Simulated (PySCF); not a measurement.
**Og¹⁰⁰⁺ (oganesson, charge +100): Hartree-Fock from Schrödinger to Dirac-Coulomb-Breit**

Occupied: 1s1/2, 2s1/2, 2p1/2, 2p3/2, 3s1/2, 3p1/2, 3p3/2. Hartree-Fock calculated with PySCF 2.14 in an uncontracted even-tempered set (18 s from 23 bohr⁻², ratio 2.3; 17 p from 27 bohr⁻², ratio 2.3), Gaussian nucleus throughout. NR is non-relativistic, sf-X2C the spin-free one-electron X2C Hamiltonian, X2C adds the bare one-electron spin-orbit term, X2C-SNSO screens it by Boettger's factors, DC is four-component Dirac-Coulomb, and the Gaunt and Breit terms are added at first order (total energies over the DC spinors, levels after relaxing the spinors in that mean field). QED terms are absent. Levels marked empty are virtual spinors of this ion; the basis has s and p functions only, so 3d, which can lie below the n = 4 levels, is absent.

| Hamiltonian | E (hartree) |
| --- | --- |
| NR | -31966.1886 |
| sf-X2C | -39361.4337 |
| X2C | -39922.9913 |
| X2C-SNSO | -39897.7185 |
| DC | -39954.7313 |
| DC+Gaunt | -39865.5901 |
| DC+Breit | -39873.1518 |

```tsv
level (eV)	NR	sf-X2C	X2C	X2C-SNSO	DC	DC+Gaunt	DC+Breit
1s1/2	-179322.1	-233271.1	-232803.1	-232824.3	-233421.9	-232100.2	-232184.3
2s1/2	-40780.4	-57131.1	-56989.2	-56995.2	-57122.0	-56931.7	-56950.7
2p1/2	-40086.6	-44256.6	-56387.8	-56027.2	-56201.4	-55897.9	-55916.7
2p3/2	-40086.6	-44256.6	-41111.8	-41159.6	-41219.4	-41076.1	-41096.9
3s1/2	-17034.6	-22043.4	-22003.3	-22005.1	-22036.5	-21987.0	-21993.4
3p1/2	-16728.7	-18425.9	-21670.4	-21578.9	-21625.4	-21550.4	-21557.0
3p3/2	-16728.7	-18425.9	-17527.2	-17541.0	-17556.2	-17518.4	-17525.4
4s1/2 (empty)	-9144.3	-11176.2	-11165.3	-11165.8	-11177.0	-11157.8	-11160.7
4p1/2 (empty)	-9017.8	-9794.8	-11029.2	-10995.3	-11012.8	-10984.7	-10987.7
4p3/2 (empty)	-9017.8	-9794.8	-9444.0	-9449.4	-9454.8	-9440.3	-9443.3
```

**Question.** How large are the two-electron picture-change error of X2C and the Breit correction in the total energy?

**Answer.** X2C-1e lies 31.7400 hartree above Dirac-Coulomb; Gaunt adds 89.1411 and the full Breit term 81.5795 hartree.

```csv
interval (eV),X2C,X2C-SNSO,DC,DC+Gaunt,DC+Breit
2p3/2 − 2p1/2,15280,14870,14980,14820,14820
3p3/2 − 3p1/2,4143,4038,4069,4032,4032
4p3/2 − 4p1/2,1585,1546,1558,1544,1544
```

Weight of the small component: 1s1/2 0.236, 2s1/2 0.0598, 2p1/2 0.0608, 2p3/2 0.0442, 3s1/2 0.0227, 3p1/2 0.0228, 3p3/2 0.0183, 4s1/2 0.0114, 4p1/2 0.0114, 4p3/2 0.00954.

The whole ladder took 160 s of wall time on 1 thread of Neoverse-V1 (shared host), launched as `OMP_NUM_THREADS=1 python relrun3.py TASK.json OUT` (a driver that calls PySCF for each Hamiltonian).

Dirac-Coulomb iterations, started from the X2C spinors:

```
with_ssss True, with_gaunt False, with_breit False
light speed = 137.03599967994
init E= -39309.1679120953
cycle= 1 E= -39954.6833506459  delta_E= -646  |g|= 20.5  |ddm|= 0.413
cycle= 2 E= -39954.7312175657  delta_E= -0.0479  |g|= 0.346  |ddm|= 0.0263
cycle= 3 E= -39954.7312597816  delta_E= -4.22e-05  |g|= 0.0074  |ddm|= 0.0013
cycle= 4 E= -39954.731259809  delta_E= -2.74e-08  |g|= 8.35e-05  |ddm|= 2.91e-05
```
